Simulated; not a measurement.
Cartesian coordinates (Å):
```xyz
9

C     -0.0517     1.1127    -0.0610
Si    -1.3304    -0.2683    -0.0618
Si     1.3491    -0.1359     0.0840
H     -0.1316     1.7773     0.8045
H     -0.0291     1.6835    -0.9943
H     -1.1810    -1.1709    -1.2469
H     -1.3215    -1.0422     1.2198
H      1.2778    -0.9137     1.3612
H      1.4183    -1.0425    -1.1055
```
Charge 0, spin multiplicity 1. In this CH6Si2 isomer the Si–Si distance is well beyond that of a normal single bond. The reference is restricted (closed-shell) HF; unrestricted orbitals would lower the HF energy.

These are frozen-core CCSD(T)/cc-pVTZ // PBE-D3(BJ)/def2-TZVP values and carry that method's errors.

The HF energy is -619.14991 Ha and the MP2 correlation energy is -0.45270 Ha.

Problem. Estimate the CCSD correlation energy, the (T) correction, the total energy and the T1 diagnostic.

Solution. 
The CCSD correlation energy comes out as -0.49299 Ha, the (T) correction is -0.02669 Ha and the CCSD(T) total energy is -619.66958 Ha. The T1 diagnostic comes out as 0.016.
